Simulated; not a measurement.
Values are calculated unless marked as measured or tabulated.
The mean radii <r> (bohr) of the occupied orbitals of an atom or ion are listed with their occupations. Level of theory: scalar-relativistic Kohn-Sham, PBEsol, spin-polarised, spherical densities, point nucleus (a radial shooting solver on a logarithmic mesh with Libxc functionals).

orbital  occ.       <r>
1s up       1  0.009357
1s down     1  0.009357
2s up       1   0.03943
2s down     1   0.03943
2p up       3   0.04060
2p down     3   0.04060
3s up       1    0.1035
3s down     1    0.1035
3p up       3    0.1145
3p down     3    0.1145
3d up       5    0.1060
3d down     5    0.1060
4s up       1    0.2209
4s down     1    0.2209
4p up       3    0.2512
4p down     3    0.2512
4d up       5    0.2596
4d down     5    0.2596
4f up       7    0.2459
4f down     7    0.2459
5s up       1    0.4346
5s down     1    0.4346
5p up       3    0.5084
5p down     3    0.5084
5d up       5    0.5721
5d down     5    0.5721
6s up       1    0.8771
6s down     1    0.8771
5f up       7    0.6729
5f down     7    0.6729
6p up       3     1.106
6p down     3     1.105
6d up       5     1.554
6d down     5     1.538
7s up       1     2.163
7s down     1     2.130
7p up       2     3.539

Name the element and its charge. Open shells, if any, are filled with parallel spins first.

Answer. Z = 114, flerovium, charge 0: Fl in [Rn] 5f14 6d10 7s2 7p2. The 1s radius gives Z: for a bare nucleus <r> = (2 gamma + 1)/(2Z) with gamma = sqrt(1 - (Z/c)^2), 0.009254 bohr for Z = 114, and screening makes it slightly larger (0.009357 here). The occupations add up to 114, and the charge is Z minus that.

Run time: the calculation behind this took 0.47 s (wall time) on one thread (processor not recorded).
